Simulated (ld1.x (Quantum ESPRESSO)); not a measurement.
The numbers below are computed, except where a source is named.
**Pseudopotentials across the periodic table**

Generated with ld1.x 7.5 (TM, RRKJ, ultrasoft, PAW), atompaw 4.2 or ONCVPSP 4.0.1. The cutoff is in Ry: for ld1.x and atompaw files where the sum of valence levels is converged to 10 mRy in a Bessel basis, for ONCV files where the hardest occupied wave has 1 mHa per electron of residual kinetic energy. The error is the largest all-electron minus pseudo excitation energy over each file’s own test configurations (ionisations up to +4, promotions, holes and added fractions of an electron), all of which were solved. The labels leave out finer settings (local radius, basis sizes, second energies), which also bear on the numbers. Spin-polarised tests are not counted. The rows are a selection from randomly drawn settings: files with unsolved tests, undetermined cutoffs or missed reference levels are left out.

A true bound ghost makes a file unfit for plane-wave use even where its test errors are small: the radial tests pick states by their node count and pass the ghost by.

```csv
element,potential,cutoff (Ry),largest error (meV),bound ghosts
Si,"TM, LDA (PZ), scalar-relativistic, rc 1.20/2.15/1.75 (spd), local s, core correction no, reference 3s2 3p1",50,+198,none
P,"RRKJ, Wu–Cohen, non-relativistic, rc 2.40/1.92 (sp), local smoothed, core correction yes, reference 3s2 3p3",25,+86,none
Pb,"PAW, PBE, scalar-relativistic, rc 1.50/1.45/1.60 (spd), local smoothed, core correction yes, reference 5s2 5p6 5d10 6s1 6p3",70,-144,none
Po,"TM, PBE, scalar-relativistic, rc 1.45/2.15/1.80 (spd), local smoothed, core correction yes, reference 5d10 6s1 6p5",60,+78,s
```

(1) Fill in the row for Ir: PAW, BLYP, scalar-relativistic, rc 1.90/1.60/2.15 (spd), local smoothed, core correction yes, reference 5s2 5p6 5d7 6s1.5 6p0.5.

(2) Fill in the row for He: TM, PBEsol, scalar-relativistic, rc 0.60/0.70 (sp), local smoothed, core correction no, reference 1s2.

Answers

(1) cutoff 35 Ry, largest error +38 meV, bound ghosts: none.

(2) cutoff 140 Ry, largest error +5.4 meV, bound ghosts: none.

Run times: 6 timed runs behind this took 0.4 to 3.5 s of wall time each (median 1.8 s), on one thread (processor not recorded).
